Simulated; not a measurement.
A set of 12 reactions (ligand exchange), with CCSD(T)/CBS values in kJ/mol:

```csv
reaction,ΔE
`[NH2][Nb](=[O])([OH])[Cl]` + HCl → `[NH2][Nb](=[O])([Cl])[Cl]` + H₂O,-44.7
`C[SiH](F)Br` + `BO` → `BO[SiH](C)Br` + H–F,43.2
`ClC[SiH2]Cl` + HBr → `Cl[SiH2]Br` + `CCl`,-96.5
`C=C[Si](N)(O)[SiH3]` + `O[SiH3]` → `N[Si](O)([SiH3])O[SiH3]` + `C=C`,-128.5
`CO[Si@@H](N)[Si@H](N)F` + CH₃OH → `CO[Si@@H](N)[Si@@H](N)OC` + H–F,51.8
`OC[SiH](F)S` + CH₃SH → `CS[SiH](F)S` + CH₃OH,-74.1
`C[Si](C)(C)OBF` + HCl → `C[Si](C)(C)Cl` + `OBF`,-6.6
`CC(C)([SiH3])S` + `OCF` → `FCO[SiH3]` + `CC(C)S`,-93.9
`[NH2][Al]([NH2])[SiH2][SiH3]` + `BN` → `BN[SiH2][SiH3]` + `[NH2][AlH][NH2]`,-14.6
`CC(C)([SiH3])S` + `CC(=N)[SiH3]` → `C/C([SiH3])=N\[SiH3]` + `CC(C)S`,-37.5
`[O]=[Ta]([F])([F])[F]` + CH₃OH → `C[O][Ta](=[O])([F])[F]` + H–F,4.2
`BN[SiH2][SiH3]` + `O[Si]O[SiH3]` → `[SiH3]O[Si]O[SiH3]` + `BN[SiH3]`,-98.0
```

Computed with an electronic-structure code on PBE0-D4/def2-TZVP structures; ΔE is electronic, products minus reactants. CBS: MP2 limit from def2 TZ/QZ plus the TZ coupled-cluster correction, frozen cores. This one scheme is used for every species. Functionals use def2-TZVPP. Elements past krypton have def2 core potentials. For Br, Nb, Ta outer-core shells are correlated without core-valence functions, which leaves a few kJ/mol of doubt a bond. Scalar relativity is left out up to krypton. One conformer a species, not always the lowest.

(1) Give the mean, mean absolute and largest difference (level minus CCSD(T)/CBS, kJ/mol) for: PBE-D4, r2SCAN-D4, PBE0-D4, ωB97X-V, ωB97M-V, B2PLYP, r2SCAN, PBE0, MP2/def2-TZVPP, SCS-MP2/def2-TZVPP, CCSD(T)/def2-TZVPP, HF/def2-QZVPP, MP2/def2-QZVPP, MP2/CBS(def2). (Estimate.)

The largest T1 diagnostic in the set is 0.022, for `[NH2][Nb](=[O])([OH])[Cl]` (customary mark 0.02).

CCSD(T)/CBS is a level of theory with its own doubt, and the functionals carry their triple-zeta basis error, so these figures describe this set and don't rank the functionals.

## Answers

(1) Computed: 
| level | mean | mean absolute | largest |
| --- | --- | --- | --- |
| PBE-D4 | 7.7 | 9.3 | 28.0 |
| r2SCAN-D4 | 3.1 | 4.7 | 12.0 |
| PBE0-D4 | 4.4 | 6.0 | 19.0 |
| ωB97X-V | 3.3 | 4.3 | 12.1 |
| ωB97M-V | 2.6 | 3.7 | 10.9 |
| B2PLYP | -0.2 | 5.0 | -10.1 |
| r2SCAN | 3.2 | 5.6 | 13.2 |
| PBE0 | 4.8 | 7.5 | 18.4 |
| MP2/def2-TZVPP | -2.3 | 3.4 | -7.5 |
| SCS-MP2/def2-TZVPP | -2.3 | 3.2 | -12.6 |
| CCSD(T)/def2-TZVPP | 1.5 | 1.9 | 5.0 |
| HF/def2-QZVPP | -7.5 | 16.1 | -34.7 |
| MP2/def2-QZVPP | -3.4 | 4.1 | -10.0 |
| MP2/CBS(def2) | -3.8 | 4.7 | -11.1 |

Wall times of runs on species here (2 to 20 atoms): PBE-D4/def2-TZVPP single point (40 runs), 0.2 to 13 s each on 2 to 4 threads, plus one NVIDIA H100 GPU for 6 of the runs; B97M-V/def2-TZVPP single point (34 runs), 0.45 to 19 s each on 2 to 4 threads, plus one NVIDIA H100 GPU for 3 of the runs; CCSD(T)/def2-TZVPP single point (40 runs), 0.25 s to 16 min each on 2 to 4 threads, plus one NVIDIA H100 GPU for 7 of the runs; PBE0-D4/def2-TZVP vibrational analysis (32 runs), 0.8 s to 4.7 min each on 2 to 4 threads, plus one NVIDIA H100 GPU for one of the runs. They ran on various AMD EPYC, Arm Neoverse and Intel Xeon processors (where recorded). Some hosts and some GPUs were shared with other jobs. The program was a development build.
